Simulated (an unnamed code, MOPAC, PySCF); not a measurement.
Lewis adduct: BFH2 (SMILES BF) (first 4 atoms) with NH3 (SMILES N); geometry from B3LYP-D3(BJ)/def2-TZVP, rigid monomers moved along the line of their centres of mass till B1···N5 is 1.91 Å.
(charge 0, multiplicity 1):
```xyz
8

B     -0.126    -0.373     1.437
F      0.937     0.379     0.922
H     -1.221     0.094     1.209
H     -0.026    -1.566     1.253
N      0.009    -0.226     3.339
H     -0.042     0.758     3.593
H      0.916    -0.581     3.630
H     -0.716    -0.730     3.842
```

Interaction energies are E(AB) − E(A) − E(B) at the monomers' geometry in the complex; basis-set methods are counterpoise corrected. Rows marked so take none.

Cores are frozen in the correlated methods. CBS: X⁻³ extrapolation of the correlation energy, Hartree–Fock from the larger set. Rows in 3-21G, 6-31G* carry no dispersion term and start afresh at each structure (6-31G* with six Cartesian d functions). MP2/6-31G* freezes PySCF's default core. The state reached by AM1, PM7 isn't checked; PM7 holds dispersion and hydrogen-bond terms.

Programs: unnamed code (Gaussian orbitals); MOPAC for AM1, PM7 (differences of heats of formation); PySCF for 3-21G rows, 6-31G* rows, the dispersion terms. Each number belongs to the level named beside it.

Other levels give for the interaction energy: PBE/def2-TZVPPD -32.73; B3LYP/def2-TZVPPD -30.25; B3LYP-D3(BJ)/def2-TZVPPD -32.15; wB97M-V/def2-TZVPPD -32.84; MP2/CBS(aug-cc-pVDZ, aug-cc-pVTZ) + ΔCCSD(T)/aug-cc-pVDZ -32.03 kcal/mol.

Common cheap choices:

| level | interaction energy (kcal/mol) | less -32.03 (MP2/CBS(aug-cc-pVDZ, aug-cc-pVTZ) + ΔCCSD(T)/aug-cc-pVDZ) |
|---|---|---|
| AM1 | -29.67 | 2.37 |
| PM7 | -30.54 | 1.50 |
| HF/6-31G* | -28.91 | 3.12 |
| BP86/6-31G* (no counterpoise) | -34.91 | -2.88 |
| B3LYP/3-21G (no counterpoise) | -46.62 | -14.59 |
| B3LYP/6-31G* | -31.02 | 1.01 |
| M06-2X/6-31G* (no counterpoise) | -37.67 | -5.64 |
| MP2/6-31G* (no counterpoise) | -36.22 | -4.19 |

The unnamed code is a program for electronic structure.
